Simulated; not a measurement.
Reactions of C7H9N (`N#CC1=CCCCC1`).

Program: an electronic-structure code. Geometries: PBE0-D4/def2-TZVP. ΔE: electronic, gas phase. CBS: MP2 limit from def2 TZ/QZ plus the TZ coupled-cluster correction, frozen cores. This one scheme is used for every species, atoms too. For atomizations the MP2-based limit and the directly extrapolated one differ by several kJ/mol either way, and by 10 to 25 for some Ge, Se and Sn compounds, so smaller differences from it don't rank the levels. DFT in def2-TZVPP. B3LYP here is the variant with VWN-RPA as its local correlation; programs differ in this. No spin–orbit coupling; open shells (•) take unrestricted orbitals. Spin–orbit coupling would lower the free atoms: a little for C. Each species was taken in one conformer, which may not be the lowest.

```csv
reaction,CCSD(T)/CBS(def2) (kJ/mol)
`N#CC1=CCCCC1` + `O=CO` → `N#COC=O` + `C1=CCCCC1`,137
`N#CC1=CCCCC1` → `Cc1ccccc1N`,-68
`N#CC1=CCCCC1` → `Cc1cccc(C)n1`,-56
`N#CC1=CCCCC1` → 7 C• + 9 H• + N•,?
`N#CC1=CCCCC1` + H₂ → `C1=CCCCC1` + `C#N`,?
`N#CC1=CCCCC1` + `C#CC#N` → `N#CC#CC#N` + `C1=CCCCC1`,34
`N#CC1=CCCCC1` → `Cc1cccnc1C`,-51
`N#CC1=CCCCC1` + CH₄ → `CC1=CCCCC1` + `C#N`,43
```

(1) Fill in the missing values. (Estimate.)

Largest T1 diagnostic: 0.017, for `N#COC=O`.

## Answers

(1) Computed: `N#CC1=CCCCC1` → 7 C• + 9 H• + N•: +7602.8 kJ/mol; `N#CC1=CCCCC1` + H₂ → `C1=CCCCC1` + `C#N`: -10.7 kJ/mol.

Wall times of runs on species here: PBE0-D4/def2-TZVP vibrational analysis (8 runs), 0.15 s to 3.4 min each. They ran on 2 to 4 threads of various AMD EPYC and Arm Neoverse processors (where recorded), plus one NVIDIA H100 GPU for one of the runs. Some shared hosts and GPUs; development build.
